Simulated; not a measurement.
A set of 12 reactions (ligand exchange), with CCSD(T)/CBS values in kJ/mol:

```csv
reaction,ΔE
`[SiH3][AlH][GeH3]` + `O[SiH2][AlH2]` → `[AlH2][SiH2][O][AlH][SiH3]` + GeH₄,-185.7
`C=C[SiH2]B(O)Cl` + `F[SiH](F)S` → `C=C[SiH2]S[SiH](F)F` + `OBCl`,-98.6
`C[S][Hf]([F])([F])[F]` + `N=C=O` → `O=C=[N][Hf]([F])([F])[F]` + CH₃SH,-47.3
`COC#C[SiH3]` + CH₃NH₂ → `CN[SiH3]` + `C#COC`,2.3
`BNBNC` + `OCF` → `CNBOCF` + `BN`,-44.9
`Br[SiH]1CO1` + HI → `I[SiH]1CO1` + HBr,7.6
`C=C[SiH]([SiH3])[SiH3]` + `C#CS` → `C#CS[SiH3]` + `C=C[SiH2][SiH3]`,-52.0
`BCB(C)O` + `NB(O)Cl` → `BOB(N)Cl` + `CB(C)O`,-103.3
`[SiH3][Si]1([SiH3])BC1` + `OC[SiH2]S` → `[SiH3]OC[SiH2]S` + `[SiH3][SiH]1BC1`,-71.1
`Cl[B](Cl)[GeH3]` + HBr → `ClB(Cl)Br` + GeH₄,-70.1
`C[Si](O)([SiH3])Cl` + `O[SiH2]S` → `[SiH3]O[SiH2]S` + `C[SiH](O)Cl`,-108.5
`CO[SiH]` + `O[SiH3]` → `[SiH]O[SiH3]` + CH₃OH,-1.9
```

Gas-phase electronic energies from the program, PBE0-D4/def2-TZVP geometries. CBS: MP2 limit from def2 TZ/QZ plus the TZ coupled-cluster correction, frozen cores. This one scheme is used for every species. Functionals use def2-TZVPP. B3LYP here is the variant with VWN-RPA as its local correlation; programs differ in this. Elements past krypton have def2 core potentials. For Br, Ge, Hf, I outer-core shells are correlated without core-valence functions, which leaves a few kJ/mol of doubt a bond. Scalar relativity is left out up to krypton. One conformer a species, not always the lowest. Close contacts that the SMILES don't draw, and that count in the energies: H···Al 1.82 Å in `[AlH2][SiH2][O][AlH][SiH3]`; H···Hf 2.70 Å in `C[S][Hf]([F])([F])[F]`.

Give the mean, mean absolute and largest difference (level minus CCSD(T)/CBS, kJ/mol) for: PBE-D4, r2SCAN-D4, PBE0-D4, ωB97X-V, B2PLYP, PBE, r2SCAN, B3LYP, SCS-MP2/def2-TZVPP, CCSD/def2-TZVPP, CCSD(T)/def2-TZVPP, SCS-MP2/def2-QZVPP, HF/CBS(def2), CCSD/CBS(def2). (An estimate is asked.)

The program gave:
```json
{"level": "PBE-D4", "mean": "7.7", "mean absolute": "8.7", "largest": "28.5"}
{"level": "r2SCAN-D4", "mean": "0.8", "mean absolute": "5.3", "largest": "-17.2"}
{"level": "PBE0-D4", "mean": "4.7", "mean absolute": "5.6", "largest": "18.7"}
{"level": "ωB97X-V", "mean": "0.2", "mean absolute": "2.2", "largest": "-4.0"}
{"level": "B2PLYP", "mean": "-1.0", "mean absolute": "4.4", "largest": "11.9"}
{"level": "PBE", "mean": "8.6", "mean absolute": "8.8", "largest": "27.5"}
{"level": "r2SCAN", "mean": "1.0", "mean absolute": "5.0", "largest": "-14.7"}
{"level": "B3LYP", "mean": "1.5", "mean absolute": "5.6", "largest": "26.9"}
{"level": "SCS-MP2/def2-TZVPP", "mean": "-4.0", "mean absolute": "4.8", "largest": "-12.1"}
{"level": "CCSD/def2-TZVPP", "mean": "-0.3", "mean absolute": "3.6", "largest": "9.8"}
{"level": "CCSD(T)/def2-TZVPP", "mean": "0.4", "mean absolute": "1.5", "largest": "3.7"}
{"level": "SCS-MP2/def2-QZVPP", "mean": "-4.4", "mean absolute": "4.7", "largest": "-12.7"}
{"level": "HF/CBS(def2)", "mean": "-7.5", "mean absolute": "16.4", "largest": "45.9"}
{"level": "CCSD/CBS(def2)", "mean": "-0.7", "mean absolute": "2.6", "largest": "9.3"}
```

The largest T1 diagnostic in the set is 0.018, for `N=C=O` (customary mark 0.02).

CCSD(T)/CBS is a level of theory with its own doubt, and the functionals carry their triple-zeta basis error, so these figures describe this set and don't rank the functionals.

Wall-clock times of runs on species here (2 to 15 atoms): PBE-D4/def2-TZVPP single point (46 runs), 0.4 to 12 s each on 2 to 4 threads, plus one NVIDIA H100 GPU for 2 of the runs; r2SCAN-D4/def2-TZVPP single point (46 runs), 0.65 to 17 s each on 2 to 4 threads, plus one NVIDIA H100 GPU for 2 of the runs; wB97X-V/def2-TZVPP single point (46 runs), 0.9 to 29 s each on 2 to 4 threads, plus one NVIDIA H100 GPU for 2 of the runs; PBE0-D4/def2-TZVP relaxation (46 runs), 2 s to 2 min each on 2 to 4 threads, plus one NVIDIA H100 GPU for 3 of the runs; CCSD(T)/def2-QZVPP single point (10 runs), 2.6 s to 4.8 min each on 2 to 4 threads, plus one NVIDIA H100 GPU for one of the runs; PBE0-D4/def2-TZVP vibrational analysis (39 runs), 3.5 s to 7.1 min each on 2 to 4 threads. They ran on various AMD EPYC, Arm Neoverse and Intel Xeon processors (where recorded). Some hosts and some GPUs were shared, and the program was a development build.
